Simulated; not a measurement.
C16H36Si16, a nanocrystal cut from zinc blende SiC (hydrogen-capped). The state is a triplet with charge 0. Geometry PBE-D4/def2-SVP, that of the neutral singlet; atoms count from 1.

```xyz
68

Si   -0.849    2.246    2.252
Si    0.163   -0.602    3.065
Si   -3.111    0.947    0.511
Si   -2.101   -1.902    1.323
Si    3.152   -1.428    2.594
Si    2.136    1.427    1.785
Si   -0.130    0.158    0.051
Si    1.865    2.177   -1.250
Si    2.842   -0.647   -0.413
Si   -1.119    2.995   -0.781
Si   -0.375    0.890   -2.975
Si    0.870   -2.676    0.867
Si   -1.352   -4.014   -0.872
Si    0.603   -1.934   -2.137
Si   -2.368   -1.160   -1.681
Si    2.614    0.065   -3.444
C     0.964    2.809    2.348
C     1.972   -0.012    3.021
C    -0.916    0.876    3.568
C    -3.344   -0.518    1.700
C    -1.307    1.592    0.510
C    -0.310   -1.249    1.335
C    -3.598    0.190   -1.162
C    -2.492   -2.575   -0.415
C     0.673    3.614   -0.907
C     2.658   -2.035    0.870
C     1.675    0.793    0.047
C    -0.579   -0.502   -1.688
C     1.439    1.468   -2.965
C     2.390   -1.291   -2.141
C    -1.461    2.388   -2.549
C     0.412   -3.325   -0.858
H    -1.786    3.378    2.600
H     0.011   -1.726    4.063
H    -4.028    2.091    0.875
H    -2.223   -3.009    2.345
H     3.035   -2.544    3.604
H     4.584   -0.951    2.599
H     3.562    1.926    1.759
H     3.294    2.667   -1.235
H     4.267   -0.144   -0.416
H    -2.055    4.120   -0.405
H    -0.738    0.350   -4.338
H     0.726   -3.786    1.882
H    -1.489   -5.142    0.122
H    -1.699   -4.558   -2.236
H     0.247   -2.454   -3.510
H    -2.704   -1.672   -3.063
H     4.043    0.548   -3.467
H     2.284   -0.462   -4.820
H     1.182    3.018    3.419
H     1.156    3.751    1.799
H     2.228    0.378    4.033
H    -0.486    1.302    4.502
H    -1.947    0.559    3.812
H    -3.309   -0.222    2.766
H    -4.364   -0.924    1.517
H    -4.589   -0.296   -1.022
H    -3.729    0.946   -1.960
H    -3.546   -2.939   -0.411
H     0.992    4.203   -0.026
H     0.718    4.302   -1.780
H     3.327   -2.874    0.571
H     1.539    2.291   -3.710
H     3.065   -2.144   -2.381
H    -2.531    2.177   -2.737
H    -1.176    3.215   -3.237
H     1.125   -4.139   -1.123
```

Single mean-field runs in def2-SVP are fitted with def2-universal-jkfit. At PBE0-D4/def2-SVP a singlet of charge 0 lies 5.62 eV below the triplet at the same geometry.

Estimate the Mulliken populations of the heavy atoms from the PBE0/def2-SVP orbitals of the program.


| atom | charge (e) | spin (α − β) |
| --- | --- | --- |
| Si1 | 0.50 | 0.03 |
| Si2 | 0.49 | 0.08 |
| Si3 | 0.49 | 0.04 |
| Si4 | 0.50 | 0.09 |
| Si5 | 0.45 | 0.05 |
| Si6 | 0.48 | 0.09 |
| Si7 | 0.51 | 0.31 |
| Si8 | 0.48 | 0.09 |
| Si9 | 0.53 | 0.11 |
| Si10 | 0.50 | 0.03 |
| Si11 | 0.49 | 0.08 |
| Si12 | 0.55 | 0.10 |
| Si13 | 0.46 | 0.04 |
| Si14 | 0.55 | 0.10 |
| Si15 | 0.50 | 0.09 |
| Si16 | 0.45 | 0.05 |
| C17 | -0.41 | -0.01 |
| C18 | -0.62 | 0.00 |
| C19 | -0.42 | -0.01 |
| C20 | -0.42 | 0.00 |
| C21 | -0.79 | 0.03 |
| C22 | -0.75 | 0.06 |
| C23 | -0.42 | 0.00 |
| C24 | -0.63 | 0.00 |
| C25 | -0.41 | -0.01 |
| C26 | -0.62 | 0.02 |
| C27 | -0.74 | 0.14 |
| C28 | -0.75 | 0.06 |
| C29 | -0.62 | 0.00 |
| C30 | -0.62 | 0.02 |
| C31 | -0.42 | -0.01 |
| C32 | -0.63 | -0.02 |
Mulliken values depend strongly on the basis.

Where does the spin sit?

Summed by element: Si 1.36, C 0.28, H 0.37, of 2 unpaired in all. Largest on single atoms: Si7 0.31, C27 0.14, Si9 0.11.

And the Mayer bond orders between heavy atoms (over 0.3, the first 40 of 46)?

Si1–C17 0.97 (1.90 Å); Si1–C19 0.98 (1.90 Å); Si1–C21 0.87 (1.92 Å); Si2–C18 0.88 (1.90 Å); Si2–C19 0.98 (1.90 Å); Si2–C22 0.89 (1.91 Å); Si3–C20 0.98 (1.90 Å); Si3–C21 0.87 (1.92 Å); Si3–C23 0.98 (1.90 Å); Si4–C20 0.98 (1.90 Å); Si4–C22 0.86 (1.91 Å); Si4–C24 0.90 (1.90 Å); Si5–C18 0.92 (1.89 Å); Si5–C26 0.92 (1.89 Å); Si6–C17 0.98 (1.90 Å); Si6–C18 0.90 (1.90 Å); Si6–C27 0.87 (1.91 Å); Si7–C21 0.82 (1.91 Å); Si7–C22 0.87 (1.91 Å); Si7–C27 0.81 (1.91 Å); Si7–C28 0.87 (1.91 Å); Si8–C25 0.99 (1.90 Å); Si8–C27 0.88 (1.91 Å); Si8–C29 0.90 (1.90 Å); Si9–C26 0.90 (1.90 Å); Si9–C27 0.88 (1.91 Å); Si9–C30 0.90 (1.90 Å); Si10–C21 0.87 (1.92 Å); Si10–C25 0.97 (1.90 Å); Si10–C31 0.98 (1.90 Å); Si11–C28 0.90 (1.91 Å); Si11–C29 0.88 (1.90 Å); Si11–C31 0.98 (1.90 Å); Si12–C22 0.87 (1.91 Å); Si12–C26 0.89 (1.90 Å); Si12–C32 0.92 (1.90 Å); Si13–C24 0.92 (1.89 Å); Si13–C32 0.92 (1.89 Å); Si14–C28 0.87 (1.91 Å); Si14–C30 0.88 (1.90 Å).
